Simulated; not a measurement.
C15H18Cl3CrO6⁻, that is Cr(3-Clacac)3 with one electron more. Charge -1, multiplicity 5. Geometry PBE-D4/def2-SVP, that of the neutral quartet; atoms count from 1.

```csv
atom,x (Å),y (Å),z (Å)
Cr1,-0.0045,0.0040,0.0267
O2,-0.6214,1.7065,-0.7027
C3,0.0725,2.6881,-1.1415
C4,-0.7034,3.8747,-1.6529
C5,1.4932,2.6956,-1.1601
Cl6,2.2930,4.1222,-1.8186
C7,2.3168,1.6448,-0.6740
C8,3.8182,1.7627,-0.7331
O9,1.8550,0.5640,-0.1676
H10,-0.4599,4.0737,-2.7164
H11,-0.4297,4.7925,-1.0938
H12,-1.7838,3.6730,-1.5435
H13,4.2686,0.8502,-0.3039
H14,4.1578,1.8959,-1.7805
H15,4.1654,2.6569,-0.1767
O16,-1.8583,-0.5685,0.2403
C17,-2.6143,-1.1654,-0.6021
C18,-4.0217,-1.4525,-0.1456
C19,-2.1871,-1.5516,-1.9011
Cl20,-3.3549,-2.3780,-2.9316
C21,-0.8880,-1.3240,-2.4293
C22,-0.5367,-1.7902,-3.8189
O23,0.0412,-0.7272,-1.7826
H24,-4.2310,-2.5411,-0.1782
H25,-4.7578,-0.9734,-0.8228
H26,-4.1515,-1.0725,0.8833
H27,0.5114,-1.5181,-4.0360
H28,-0.6700,-2.8876,-3.9085
H29,-1.2120,-1.3319,-4.5696
O30,-0.0360,0.7612,1.8252
C31,0.2582,0.1998,2.9368
C32,0.1164,1.0532,4.1710
C33,0.6967,-1.1477,3.0410
Cl34,1.0770,-1.7600,4.6500
C35,0.8486,-2.0383,1.9444
C36,1.3294,-3.4491,2.1683
O37,0.5950,-1.7138,0.7328
H38,1.0850,1.1355,4.7049
H39,-0.5951,0.5922,4.8860
H40,-0.2400,2.0563,3.8766
H41,1.3774,-3.9720,1.1967
H42,2.3290,-3.4495,2.6488
H43,0.6515,-3.9907,2.8589
```

Single mean-field runs in def2-TZVP are fitted with def2-universal-jkfit. The highest occupied level of the charge -1 quintet lies above zero (up to 0.89 eV). Energy differences disagree on whether the electron is bound (positive means bound): 0.30 eV (vertical, against the charge 0 quartet, at PBE0-D4/def2-TZVP), but -0.09 eV at LC-ωPBE (ω = 0.20 bohr⁻¹)/def2-SVP. At PBE0-D4/def2-TZVP a triplet of charge -1 lies 0.68 eV below the quintet at the same geometry.

Estimate the Mulliken populations of the heavy atoms from the PBE0/def2-TZVP orbitals of the program.


| atom | charge (e) | spin (α − β) | d electrons |
| --- | --- | --- | --- |
| Cr1 | 0.42 | 3.13 | 4.39 |
| O2 | -0.38 | 0.01 | – |
| C3 | 0.33 | 0.20 | – |
| C4 | -0.38 | -0.02 | – |
| C5 | -0.18 | -0.07 | – |
| Cl6 | -0.20 | 0.00 | – |
| C7 | 0.33 | 0.19 | – |
| C8 | -0.38 | -0.02 | – |
| O9 | -0.39 | 0.01 | – |
| O16 | -0.39 | 0.01 | – |
| C17 | 0.33 | 0.19 | – |
| C18 | -0.38 | -0.02 | – |
| C19 | -0.18 | -0.07 | – |
| Cl20 | -0.20 | 0.00 | – |
| C21 | 0.33 | 0.20 | – |
| C22 | -0.38 | -0.02 | – |
| O23 | -0.38 | 0.01 | – |
| O30 | -0.36 | -0.01 | – |
| C31 | 0.34 | 0.13 | – |
| C32 | -0.38 | -0.02 | – |
| C33 | -0.18 | -0.04 | – |
| Cl34 | -0.19 | 0.00 | – |
| C35 | 0.34 | 0.13 | – |
| C36 | -0.38 | -0.02 | – |
| O37 | -0.36 | -0.01 | – |
Mulliken values depend strongly on the basis.

Where does the spin sit?

Summed by element: Cr 3.13, O 0.03, C 0.74, Cl 0.00, H 0.10, of 4 unpaired in all. Largest on single atoms: Cr1 3.13, C21 0.20, C3 0.20.

And the Mayer bond orders between heavy atoms (over 0.3)?

Cr1–O2 0.66 (1.95 Å); Cr1–O9 0.65 (1.95 Å); Cr1–O16 0.65 (1.95 Å); Cr1–O23 0.66 (1.95 Å); Cr1–O30 0.63 (1.95 Å); Cr1–O37 0.63 (1.95 Å); O2–C3 1.32 (1.28 Å); C3–C4 1.00 (1.51 Å); C3–C5 1.31 (1.42 Å); C5–Cl6 0.99 (1.76 Å); C5–C7 1.32 (1.42 Å); C7–C8 1.00 (1.51 Å); C7–O9 1.32 (1.28 Å); O16–C17 1.32 (1.28 Å); C17–C18 1.00 (1.51 Å); C17–C19 1.32 (1.42 Å); C19–Cl20 1.00 (1.76 Å); C19–C21 1.31 (1.42 Å); C21–C22 1.00 (1.51 Å); C21–O23 1.32 (1.28 Å); O30–C31 1.36 (1.28 Å); C31–C32 1.00 (1.51 Å); C31–C33 1.30 (1.42 Å); C33–Cl34 1.00 (1.76 Å); C33–C35 1.31 (1.42 Å); C35–C36 1.00 (1.51 Å); C35–O37 1.36 (1.28 Å).
